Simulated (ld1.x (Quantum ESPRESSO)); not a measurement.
**Pseudopotential generation for arsenic (As): TM, Wu–Cohen, scalar-relativistic.**

* Element: arsenic (As)
* Generator: ld1.x (Quantum ESPRESSO) 7.5
* Type: norm-conserving Troullier–Martins (Kleinman–Bylander form)
* Functional: Wu–Cohen
* Relativity: scalar-relativistic
* Frozen core: [Ne]
* Valence charge: 23
* Reference configuration: 3s2 3p6 3d10 4s2 4p2 (charge +1)
* Partial waves: 3s (bound): rc 0.55 bohr; 3p (bound): rc 0.60 bohr; 3d (bound): rc 0.50 bohr
* Local potential: all-electron potential smoothed inside 0.50 bohr (lloc = -1)
* Core correction: Bessel-smoothed model core inside 0.35 bohr

Occupied shells without a wave of their own: 4p, 4s. They enter only through the test configuration that unscreens the potential, and ld1.x also counts them in the model core charge.

All-electron outer shells of the reference configuration (Wu–Cohen, scalar-relativistic, ld1.x):

| shell | level (eV) | outermost node (bohr) | outermost maximum (bohr) |
| --- | --- | --- | --- |
| 2p | -1313.57 | – | 0.14 |
| 3s | -199.80 | 0.25 | 0.52 |
| 3p | -143.34 | 0.22 | 0.52 |
| 3d | -50.42 | – | 0.47 |
| 4s | -23.43 | 0.73 | 1.59 |
| 4p | -13.38 | 0.78 | 1.90 |

What the tests gave:

- Largest excitation error: -3960 meV (all-electron minus pseudo) for 3s2 3p6 3d10 4s1 4p0, out of 7 test configurations

A Bessel basis up to 400 Ry misses an occupied level by 0.14 Ry, so cutoffs and ghosts were not judged. The potential misses its own reference levels by up to 1.3 eV, so it is not fit for use. ld1.x takes every shell without a wave as core, so the model core holds the 4p, 4s electrons as well and exchange and correlation see them twice. This cancels in the reference configuration, but the file is broken for other ones, and its errors say nothing about a proper core correction.

Generation and tests took about 3.1 s on one core of a shared server CPU.
